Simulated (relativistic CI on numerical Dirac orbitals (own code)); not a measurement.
# One change at a time: Cm²⁹⁺

Base calculation: Dirac-Coulomb-Breit CI, orbitals from a KLI potential per configuration, a model potential for QED, unscaled Slater integrals.

Configuration list (outside the closed core [Kr] 4d10): 4f¹⁴5s²5p⁵, 4f¹⁴5s5p⁶, 4f¹⁴5s²5p⁴5d, 4f¹⁴5s5p⁵5d, 4f¹⁴5s²5p⁴5f, 4f¹⁴5s²5p⁴5g, 4f¹⁴5s5p⁵5f, 4f¹³5s²5p⁶, 4f¹⁴5p⁶5d, 4f¹⁴5s²5p⁴6s, 4f¹⁴5s5p⁴5d², 4f¹⁴5s5p⁵5g, 4f¹⁴5s²5p³5d5f, 4f¹⁴5s²5p⁴6p, 4f¹⁴5p⁶5f, 4f¹³5s²5p⁵5d, 4f¹⁴5p⁶6s, 4f¹⁴5s5p⁵6s, 4f¹⁴5s5p⁴5d6s, 4f¹⁴5s²5p⁴6d, 4f¹⁴5s²5p³5f6s, 4f¹⁴5s5p⁵6p, 4f¹⁴5p⁶5g, 4f¹⁴5s²5p⁴6f, 4f¹⁴5s²5p³5d², 4f¹⁴5s²5p²5d³, 4f¹⁴5s5p³5d³, 4f¹⁴5s²5p²5d²5f, 4f¹⁴5s²5p²5d²5g, 4f¹⁴5s5p³5d²5f, 4f¹⁴5s²5p³6s², 4f¹⁴5s²5p²5d6s², 4f¹⁴5s5p³5d6s², 4f¹⁴5s²5p²5f6s², 4f¹⁴5s²5p²5g6s², 4f¹⁴5s5p³5f6s². Double excitations out of closed p, d and f shells are left out; levels of such configurations are missing from the list, as are those of other unlisted configurations, and high levels can miss mixing partners. These lack a partner that the ground configuration has and come out too high: 4f¹⁴5s²5p⁴6s, 4f¹⁴5s5p⁵5g, 4f¹⁴5s²5p⁴6p, 4f¹³5s²5p⁵5d, 4f¹⁴5s5p⁵6s.

Variants: (1) QED terms removed. Shifts of the energy above 4f¹⁴5s²5p⁵ ²P°3/2, in cm⁻¹, for the lowest level and the first level of each name with at least 55 % of one term (blank where a level changes its place among those of its configuration and J or its character, or is not in the variant):

```
             Level     Base   Δ(1)
 4f¹⁴5s²5p⁵ ²P°3/2        0      0
 4f¹⁴5s²5p⁵ ²P°1/2   717293   -160
4f¹⁴5s²5p⁴5d ²D3/2   965918  +1550
4f¹⁴5s²5p⁴5d ⁴F9/2  1030721  +1270
   4f¹⁴5s5p⁶ ²S1/2  1368504  +5910
4f¹⁴5s²5p⁴5d ⁴D1/2  1583527  +1429
4f¹⁴5s²5p⁴5d ²G7/2  1637447  +1417
4f¹⁴5s²5p⁴5d ²G9/2  1760137  +1135
```

At this charge energies of transitions that change n are usually good to better than 1 %, and those within a shell (Δn = 0) to a few per cent.

Ionisation energy from the two ground configurations alone: base 937.107 eV. The NIST ASD value (theoretical) is 950 eV.

LS names give the leading component of a level, which can be under half, so a name can repeat, a term be missing and a line seem to break the LS rules.

Run times: of two timed runs behind this, the shorter took 14 s of wall time and the longer 15 s, on one thread of AMD EPYC 7B13 (Zen 3). The hosts were shared with other jobs, which can slow a run.
